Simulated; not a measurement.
[Cu(C2H2)2]+ (C₄H₄Cu⁺). Total charge 1; singlet. Geometry B3LYP-D4/def2-SVP.

Cartesian coordinates in Å:
```
Cu 0.0000 0.0001 -0.0003
C -0.5455 2.0043 0.3422
C -0.6257 1.4224 1.4201
H -0.5273 2.6627 -0.5184
H -0.7474 1.0670 2.4366
C 1.1712 -1.5765 -0.7582
C 0.0000 -1.8503 -1.0041
H 2.2428 -1.4896 -0.6218
H -0.9681 -2.2402 -1.2960
```

The 6-31G sets use Cartesian d functions. B3LYP takes the VWN-RPA correlation. HSE06 is defined as in plane-wave codes, on full-range PBE exchange.

(1) Estimate the orbital energies around the gap (eV) with HF/6-31G, LDA (SPW92)/def2-TZVP, B3LYP-D4/6-31G, HSE06-D4/def2-TZVP, CAM-B3LYP-D4/def2-TZVP.

Answers

(1) 
```csv
orbital,HF/6-31G,LDA (SPW92)/def2-TZVP,B3LYP-D4/6-31G,HSE06-D4/def2-TZVP,CAM-B3LYP-D4/def2-TZVP
HOMO−5,-18.78,-13.84,-14.42,-14.57,-16.35
HOMO−4,-18.73,-12.60,-12.79,-13.86,-15.82
HOMO−3,-17.34,-12.51,-12.78,-13.76,-15.68
HOMO−2,-16.78,-12.44,-12.72,-13.19,-15.04
HOMO−1,-16.58,-12.43,-12.70,-13.18,-15.02
HOMO,-16.57,-12.25,-12.69,-13.11,-15.01
LUMO,-2.36,-7.38,-6.18,-6.44,-4.92
LUMO+1,-2.35,-7.37,-6.16,-6.42,-4.91
LUMO+2,-1.40,-6.21,-4.73,-5.24,-3.70
LUMO+3,-0.20,-6.14,-4.68,-5.14,-3.69
LUMO+4,-0.20,-5.89,-4.68,-4.92,-3.55
LUMO+5,-0.18,-3.50,-3.25,-2.90,-1.71
```

Time and hardware: 5 timed runs behind this (inputs of 9 atoms) took 0.3 to 1.6 s of wall time each (median 0.65 s), on 4 threads of Intel Xeon Platinum 8581C. Of these: B3LYP-D4/6-31G single point, 0.6 s; CAM-B3LYP-D4/def2-TZVP single point, 1.6 s. The times give a sense of scale, and aren't a controlled comparison. The hosts were shared, so the times are rough. The program was a development build.
